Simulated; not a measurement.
The nickel ion Ni4+, 24 electrons, occupied as [Ar] 3d5.75 4f0.25 (fractional occupations, a model configuration). Calculated with a radial shooting solver on a logarithmic mesh with Libxc functionals: Dirac Kohn-Sham, revPBE, spin-unpolarised, spherical densities, point nucleus; open shells fill j = l - 1/2 first.

Unscreened Slater integrals over Kohn-Sham orbitals (eV). Large and small components are both included. Empty in this configuration: 4s1/2.

F0(4f5/2,4f5/2): 6.5423
F2(4f5/2,4f5/2): 3.5615
F4(4f5/2,4f5/2): 2.3529
F0(4f5/2,3d5/2): 8.2721
F2(4f5/2,3d5/2): 0.96525
F4(4f5/2,3d5/2): 0.31778
G1(4f5/2,3d5/2): 0.37167
G3(4f5/2,3d5/2): 0.21180
G5(4f5/2,3d5/2): 0.14475
F0(4f5/2,3d3/2): 8.2724
F2(4f5/2,3d3/2): 0.95914
G1(4f5/2,3d3/2): 0.36738
G3(4f5/2,3d3/2): 0.20932
F0(4f5/2,3p3/2): 8.2839
F2(4f5/2,3p3/2): 0.80811
G2(4f5/2,3p3/2): 0.14709
G4(4f5/2,3p3/2): 0.094657
F0(4f5/2,4s1/2): 7.9592
G3(4f5/2,4s1/2): 1.7890
F0(3d5/2,3d5/2): 30.085
F2(3d5/2,3d5/2): 14.292
F4(3d5/2,3d5/2): 8.9672
F0(3d5/2,3d3/2): 30.144
F2(3d5/2,3d3/2): 14.316
G2(3d5/2,3d3/2): 14.301
G4(3d5/2,3d3/2): 8.9731
F0(3d5/2,3p3/2): 31.110
F2(3d5/2,3p3/2): 14.955
G1(3d5/2,3p3/2): 18.342
G3(3d5/2,3p3/2): 11.272
F0(3d5/2,4s1/2): 15.671
G2(3d5/2,4s1/2): 1.7417
F0(3d3/2,3d3/2): 30.202
F2(3d3/2,3d3/2): 14.341
F0(3d3/2,3p3/2): 31.171
F2(3d3/2,3p3/2): 14.978
G1(3d3/2,3p3/2): 18.355
G3(3d3/2,3p3/2): 11.281
F0(3d3/2,4s1/2): 15.679
G2(3d3/2,4s1/2): 1.7299
F0(3p3/2,3p3/2): 32.454
F2(3p3/2,3p3/2): 16.303
F0(3p3/2,4s1/2): 15.855
G1(3p3/2,4s1/2): 1.2448
F0(4s1/2,4s1/2): 12.543

Timing: the run behind this took 0.09 s of wall time on one thread of Intel Xeon 6975P-C. The host was shared with other jobs.
